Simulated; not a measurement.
Reaction (formal exchange of groups at a Ge–S bond): `[Cl][GeH2][S][GeH3]` + `[CH2]1[AlH][SiH2]1` → `[GeH3][Al]1[CH2][SiH2]1` + `[SH][GeH2][Cl]`

Gas-phase electronic energies from the program, PBE0-D4/def2-TZVP geometries. CBS: MP2 limit from def2 TZ/QZ plus the TZ coupled-cluster correction, frozen cores. Functionals use def2-TZVPP. B3LYP here is the variant with VWN-RPA as its local correlation; programs differ in this. For Ge outer-core shells are correlated without core-valence functions, which leaves a few kJ/mol of doubt a bond. Scalar relativity is left out up to krypton. Each species was taken in one conformer, which may not be the lowest.

`[Cl][GeH2][S][GeH3]`:

Z-matrix (Å, degrees):
```
Ge
S 1 2.199
Cl 1 2.161 2 110.1
H 1 1.531 2 107.9 3 117.4
H 1 1.534 2 111.5 3 -116.5
Ge 2 2.234 1 98.5 3 58.8
H 6 1.532 2 109.8 1 -83.9
H 6 1.533 2 105.3 1 156.5
H 6 1.536 2 108.7 1 37.3
```

`[CH2]1[AlH][SiH2]1`:

```xyz
8

C    -0.306   -0.808   -0.308
Al   -1.081    0.982   -0.333
Si    0.982    0.345    0.537
H    -0.826   -1.428    0.434
H     0.001   -1.438   -1.142
H    -2.356    1.781   -0.817
H     2.195    0.558   -0.299
H     1.391    0.007    1.928
```

`[GeH3][Al]1[CH2][SiH2]1`:

```xyz
11

Ge   -1.670   -1.551   -1.342
Al   -0.016   -0.074   -0.252
C     0.408    0.780    1.459
Si    1.826    1.266    0.263
H    -0.992   -2.861   -1.786
H    -2.845   -1.917   -0.417
H    -2.250   -0.885   -2.604
H    -0.272    1.621    1.642
H     0.645    0.301    2.408
H     2.050    2.719    0.031
H     3.116    0.603    0.598
```

`[SH][GeH2][Cl]`:

Cartesian coordinates in Å:
```
S -1.165 -0.336 -1.290
Ge 0.089 0.355 0.387
Cl 2.170 0.395 -0.178
H -0.756 -1.611 -1.193
H -0.004 -0.597 1.583
H -0.333 1.794 0.692
```

```csv
level,ΔE (kJ/mol),difference from CCSD(T)/CBS
r2SCAN-D4,8.3,-4.3
B3LYP-D4,12.4,-0.2
ωB97X-V,15.7,3.1
ωB97M-V,16.0,3.4
B2PLYP,10.2,-2.4
PBE,-1.5,-14.1
r2SCAN,7.3,-5.3
B3LYP,3.7,-8.9
HF/def2-TZVPP,18.5,5.9
SCS-MP2/def2-TZVPP,19.0,6.4
CCSD(T)/def2-TZVPP,11.2,-1.4
HF/def2-QZVPP,18.8,6.2
MP2/def2-QZVPP,20.4,7.8
SCS-MP2/def2-QZVPP,20.1,7.5
HF/CBS(def2),18.9,6.3
MP2/CBS(def2),20.9,8.3
CCSD(T)/CBS,12.6,0
```

Largest T1 diagnostic among the species: 0.013.

The D4 term adds +8.7 kJ/mol with B3LYP and +4.5 kJ/mol with PBE0; it sums over pairs of atoms, weighted by their polarisabilities, and B3LYP, whose exchange is more repulsive, gets the larger term. From PBE to PBE0 (25 % exact exchange), in def2-TZVPP and without D4, ΔE moves by +4.6 kJ/mol.

CCSD(T)/CBS has its own doubt, a few kJ/mol and more with outer-core shells, so smaller differences from it don't rank the levels.

Wall times of runs on species here (6 to 11 atoms): PBE0-D4/def2-TZVPP single point (4 runs), 1.6 to 4.5 s each; r2SCAN-D4/def2-TZVPP single point (4 runs), 1.9 to 6 s each; wB97X-V/def2-TZVPP single point (4 runs), 3.4 to 12 s each; wB97M-V/def2-TZVPP single point (4 runs), 5 to 17 s each; PBE0-D4/def2-TZVP relaxation (4 runs), 17 to 66 s each; PBE0-D4/def2-TZVP vibrational analysis (3 runs), 61 to 74 s each. They ran on 2 to 4 threads of AMD EPYC 9R45 or Arm Neoverse V1 (where recorded). Some hosts were shared, and the program was a development build.
